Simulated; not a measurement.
Saddle point of C2H10SeSi, singlet (C₂H₈Si (C[SiH2]C) + H₂Se → C₂H₈SeSi ([CH3][SiH]([CH3])[SeH]) + H₂; bonds formed: Si1–Se7, H2–H6; bonds broken: Si1–H2, H6–Se7), PBE0-D4/def2-TZVP structure:

Si1  (0.381, -0.099, -0.368)
H2  (1.885, 0.494, 0.300)
C3  (-0.367, -1.655, 0.322)
C4  (-0.552, 1.186, -1.331)
H5  (1.405, -0.620, -1.344)
H6  (1.312, 0.830, 0.900)
Se7  (-0.333, 1.274, 1.905)
H8  (-1.364, -1.468, 0.719)
H9  (0.254, -2.038, 1.135)
H10  (-0.397, -2.417, -0.463)
H11  (-0.036, 2.147, -1.266)
H12  (-0.591, 0.897, -2.385)
H13  (-1.560, 1.317, -0.936)
H14  (-0.037, 0.153, 2.809)
(Å)

Energies are electronic, without zero-point energy. Barriers and step energies count from the start structure reached by relaxing down the imaginary mode; all methods use the PBE0-D4 structures, on which another method's saddle can fall below an end. Computed with an electronic-structure code (basis: def2-TZVPP, with def2-QZVPP for the basis limit); correlated methods freeze the cores. Filled d shells of the heavier atoms are correlated. The def2 sets are not built for correlating such inner shells, so the correlated values are less sure here. B3LYP uses VWN-RPA correlation. Extrapolation: Hartree–Fock as exp(−7.88 √X), correlation as X^−2.97.

| method | barrier (kcal/mol) | step energy (kcal/mol) |
| --- | --- | --- |
| SPW92 | 30.43 | -9.71 |
| PBE-D4 | ? | -11.26 |
| BLYP-D4 | 40.59 | -10.23 |
| r2SCAN-D4 | 38.99 | -11.37 |
| B97M-V | 43.82 | -8.69 |
| PBE0-D4 | 39.94 | -10.95 |
| B3LYP-D4 | 43.70 | -9.84 |
| r2SCAN0-D4 | 41.63 | -11.10 |
| BHLYP-D4 | 48.31 | -9.49 |
| CAM-B3LYP-D4 | 47.23 | -8.43 |
| wB97X-V | ? | -9.70 |
| wB97M-V | 44.85 | -10.22 |
| B2PLYP | 46.30 | -9.59 |
| PBE-QIDH | 43.61 | -11.16 |
| RPA on PBE | ? | -8.56 |
| HF | 61.78 | -6.58 |
| MP2 | 44.60 | -12.26 |
| CCSD | 50.11 | -8.78 |
| CCSD(T) | 47.27 | -9.69 |

Problem. Fill in the withheld barriers. (Judge from chemistry; the value comes from the calculation.)

Solution. By the calculation: PBE-D4 35.94; RPA on PBE 48.62; wB97X-V 46.92 kcal/mol. Each is the energy of the saddle less that of the start structure, by the same method.

For comparison, the barrier by CCSD(T) at an estimated basis limit (MP2 extrapolated from triple and quadruple zeta, plus CCSD(T) − MP2 in triple zeta) is 44.70 kcal/mol.

T1 diagnostic: at most 0.011.

Labels in which every atom is bracketed show which atoms are joined, not bond orders.

For scale, one of the runs: CCSD(T)/def2-TZVPP, 292 basis functions, launched by `dft run in.yaml --threads 8 --pin off --events-out ev --progress --plain --max-ram 19148MiB`. The run took 46 s on 8 CPU threads of an Intel Xeon 6975P-C (shared host), with 10 GiB of host memory at its peak.
